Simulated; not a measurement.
# Nudged elastic band run: BClGaH$_{3}$

Input file:

```yaml
crystal:
  periodic: [false, false, false]
  atoms:
    - { symbol: B, position_ang: [-0.853427, 0.323179, -0.727459] }
    - { symbol: Ga, position_ang: [0.599873, -0.047439, 0.713994] }
    - { symbol: Cl, position_ang: [1.821274, -1.800005, 0.309384] }
    - { symbol: H, position_ang: [-1.953221, -0.144507, -0.64155] }
    - { symbol: H, position_ang: [-0.619031, 0.996022, -1.690798] }
    - { symbol: H, position_ang: [1.004532, 0.672761, 2.03643] }
basis:
  gaussian: { orbitals: def2-SVP }
hamiltonian:
  xc: { name: BHLYP }
  dispersion: d4
neb:
  order_check: false
  images: 7
  f_tol: 0.05
  max_iterations: 60
  final_atoms:
    - { symbol: B, position_ang: [-0.67932485, 0.69858626, -0.08838139] }
    - { symbol: Ga, position_ang: [0.81316377, -0.82801378, 0.11773783] }
    - { symbol: Cl, position_ang: [2.3069978, -2.37500121, 0.29636306] }
    - { symbol: H, position_ang: [-1.66396438, 0.00093043, -0.09157862] }
    - { symbol: H, position_ang: [-0.32504988, 1.1657152, -1.14319124] }
    - { symbol: H, position_ang: [-0.45182247, 1.3377941, 0.90905136] }
  initial_path:
    images:
      - { positions_ang: [[-0.853427, 0.323179, -0.727459], [0.599873, -0.047439, 0.713994], [1.821274, -1.800005, 0.309384], [-1.953221, -0.144507, -0.64155], [-0.619031, 0.996022, -1.690798], [1.004532, 0.672761, 2.03643]] }
      - { positions_ang: [[-0.79933334, 0.34026013, -0.63943667], [0.67749386, -0.10006406, 0.75518229], [1.84051463, -1.84758952, 0.27938027], [-1.89415849, -0.11933356, -0.54780122], [-0.56618223, 1.0143855, -1.593152], [0.74166558, 0.7123525, 1.74582833]] }
      - { positions_ang: [[-0.74523968, 0.35734126, -0.55141435], [0.75511472, -0.15268913, 0.79637058], [1.85975526, -1.89517403, 0.24937655], [-1.83509598, -0.09416011, -0.45405245], [-0.51333347, 1.03274901, -1.495506], [0.47879916, 0.751944, 1.45522666]] }
      - { positions_ang: [[-0.69114602, 0.37442239, -0.46339202], [0.83273558, -0.20531419, 0.83755888], [1.87899589, -1.94275855, 0.21937282], [-1.77603348, -0.06898667, -0.36030367], [-0.4604847, 1.05111251, -1.39786], [0.21593274, 0.79153551, 1.16462499]] }
      - { positions_ang: [[-0.63705237, 0.39150352, -0.37536969], [0.91035644, -0.25793925, 0.87874717], [1.89823652, -1.99034306, 0.18936909], [-1.71697097, -0.04381323, -0.26655489], [-0.40763594, 1.06947602, -1.30021399], [-0.04693368, 0.83112701, 0.87402332]] }
      - { positions_ang: [[-0.64762049, 0.4682742, -0.30362262], [0.88605827, -0.40045789, 0.68849484], [2.00042684, -2.0865076, 0.21611758], [-1.70371932, -0.03262731, -0.22281083], [-0.38698942, 1.09353581, -1.26095831], [-0.14815588, 0.95779378, 0.88278033]] }
      - { positions_ang: [[-0.65818861, 0.54504489, -0.23187554], [0.8617601, -0.54297652, 0.4982425], [2.10261716, -2.18267214, 0.24286607], [-1.69046767, -0.0214414, -0.17906676], [-0.36634291, 1.11759561, -1.22170262], [-0.24937808, 1.08446055, 0.89153734]] }
      - { positions_ang: [[-0.66875673, 0.62181557, -0.16012847], [0.83746193, -0.68549515, 0.30799017], [2.20480748, -2.27883667, 0.26961457], [-1.67721603, -0.01025548, -0.13532269], [-0.34569639, 1.14165541, -1.18244693], [-0.35060027, 1.21112732, 0.90029435]] }
      - { positions_ang: [[-0.67932485, 0.69858626, -0.08838139], [0.81316377, -0.82801378, 0.11773783], [2.3069978, -2.37500121, 0.29636306], [-1.66396438, 0.00093043, -0.09157862], [-0.32504988, 1.1657152, -1.14319124], [-0.45182247, 1.3377941, 0.90905136]] }
```

Command:

```bash
$ dft run input.yaml --threads 1 --pin off --max-ram 2048MiB --backend cpu --events-out ev --progress --plain --runs-dir out
```

Output, in part (warnings, iteration lines, the closing report on the highest movable image, with atoms numbered from 0):

```
NEB end point (image 0): max|allowed force component| = 7.131e-3 eV/Å (the criterion of neb.relax_end_points is 1.000e-2)
NEB end point (image 8): max|allowed force component| = 5.017e-3 eV/Å (the criterion of neb.relax_end_points is 1.000e-2)
NEB iter   1: max|band force component| = 1.187e1 eV/Å  barrier→ = 4.2726 eV  barrier← = 4.9659 eV  Δτ_max = 0.1982 Å  (250 SCF iters)
NEB iter   2: max|band force component| = 4.441e0 eV/Å  barrier→ = 3.2088 eV  barrier← = 3.9021 eV  Δτ_max = 0.1999 Å  (249 SCF iters)
NEB iter   3: max|band force component| = 2.595e0 eV/Å  barrier→ = 1.9006 eV  barrier← = 2.5939 eV  Δτ_max = 0.1864 Å  (230 SCF iters)
NEB iter   4: max|band force component| = 2.025e0 eV/Å  barrier→ = 1.7781 eV  barrier← = 2.4714 eV  Δτ_max = 0.2000 Å  (221 SCF iters)
NEB iter   5: max|band force component| = 1.006e0 eV/Å  barrier→ = 1.2838 eV  barrier← = 1.9770 eV  Δτ_max = 0.1989 Å  (216 SCF iters)
NEB iter   6: max|band force component| = 7.987e-1 eV/Å  barrier→ = 0.8999 eV  barrier← = 1.5931 eV  Δτ_max = 0.2000 Å  (211 SCF iters)
NEB iter   7: max|band force component| = 1.141e0 eV/Å  barrier→ = 0.7570 eV  barrier← = 1.4503 eV  Δτ_max = 0.0983 Å  (214 SCF iters)
NEB iter   8: max|band force component| = 6.442e-1 eV/Å  barrier→ = 0.7174 eV  barrier← = 1.4107 eV  Δτ_max = 0.0828 Å  (195 SCF iters)
NEB iter   9: max|band force component| = 4.037e-1 eV/Å  barrier→ = 0.7052 eV  barrier← = 1.3985 eV  CI = image 4  Δτ_max = 0.0388 Å  (208 SCF iters)
NEB iter  10: max|band force component| = 9.938e-2 eV/Å  barrier→ = 0.7000 eV  barrier← = 1.3932 eV  CI = image 4  Δτ_max = 0.0117 Å  (206 SCF iters)
NEB iter  11: max|band force component| = 2.683e-2 eV/Å  barrier→ = 0.6987 eV  barrier← = 1.3919 eV  CI = image 4  Δτ_max = 0.0000 Å  (374 SCF iters)
Total energy: -65613.26568696 eV, -2411.2430397270 hartree
Atom 0 at    -0.814621     0.337507    -0.636733 Å, force    -0.002492     0.019442    -0.010850 eV/Å
Atom 1 at     0.683563    -0.630671     0.187594 Å, force     0.019222    -0.009381     0.015454 eV/Å
Atom 2 at     2.288771    -1.883537     0.793544 Å, force    -0.019380     0.010240    -0.003743 eV/Å
Atom 3 at    -1.901225     0.158111    -0.175501 Å, force    -0.003145    -0.015091     0.007588 eV/Å
Atom 4 at    -0.523849     1.311429    -1.264424 Å, force    -0.001824     0.003096    -0.008681 eV/Å
Atom 5 at     0.267361     0.707172     1.095521 Å, force     0.007619    -0.008306     0.000233 eV/Å
Dipole moment:    -0.071361    -0.045707    -0.126404 e Å
```

It converged. A vibrational analysis at the climbing image gives one clearly imaginary mode, 460i cm⁻¹: a first-order saddle point. The orbitals stay closed-shell, which can raise the energy where a bond breaks towards radicals; this wasn't checked here.

Final band (atoms are numbered from 1 in the order of the input):

```csv
image,path coordinate (Å),energy (kJ/mol),Ga2–H6 (Å),B1–H6 (Å)
0,0.00,0.0,1.56,3.35
1,0.46,6.5,1.56,3.14
2,0.92,25.3,1.57,2.86
3,1.38,50.6,1.60,2.51
4,1.83,67.4,1.67,2.08
5,2.28,17.7,1.85,1.56
6,2.73,-61.3,2.25,1.23
7,3.18,-65.8,2.48,1.21
8,3.63,-66.9,2.63,1.21
```

Time of the run: 3.9 min on 1 thread of Arm Neoverse V1 (shared host), peak memory 0.17 GiB.
